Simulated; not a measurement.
CH₄OSSi (`O[SiH]1CS1`). Total charge 0; spin multiplicity 1.

```tsv
atom	x (Å)	y (Å)	z (Å)
O1	0.552	1.359	1.258
Si2	0.567	0.462	-0.105
C3	-0.438	-1.053	-0.316
S4	-1.074	0.374	-1.375
H5	-0.304	1.554	1.646
H6	1.933	0.544	-0.644
H7	-0.086	-1.890	-0.912
H8	-1.152	-1.349	0.448
```

Task: List the harmonic frequencies (cm⁻¹, unscaled) at PBE0-D4/def2-TZVP. (Estimate.)

Result: Computed: 200, 258, 325, 519, 561, 637, 732, 767, 814, 898, 941, 969, 1027, 1422, 2300, 3120, 3201, 3908.

Task: Is this a minimum?

Result: Yes, all 18 modes are real.

Task: Give the ideal-gas thermochemistry at 298.15 K and 1 bar (rigid rotor, harmonic oscillator; point group C1, symmetry number 1).

Result: Zero-point energy 135.2 kJ/mol; H(298) − E = 151.4 kJ/mol; entropy 305.1 J/(mol·K), of which translation 165.3, rotation 107.2, vibration 32.6; G(298) − E = 60.4 kJ/mol.

Task: And at 400, 500, 600, 800 and 1000 K?

Result: 
| T (K) | H − E (kJ/mol) | S (J/mol/K) | G − E (kJ/mol) |
| --- | --- | --- | --- |
| 400 | 161.0 | 332.7 | 27.9 |
| 500 | 171.9 | 357.0 | -6.6 |
| 600 | 183.9 | 378.9 | -43.4 |
| 800 | 210.2 | 416.6 | -123.1 |
| 1000 | 238.7 | 448.3 | -209.6 |

Wall times of runs on this molecule (8 atoms): PBE0-D4/def2-TZVP relaxation, 23 s; PBE0-D4/def2-TZVP vibrational analysis, 98 s. They ran on 2 threads of Arm Neoverse V2. The hosts were shared, and the program was a development build.
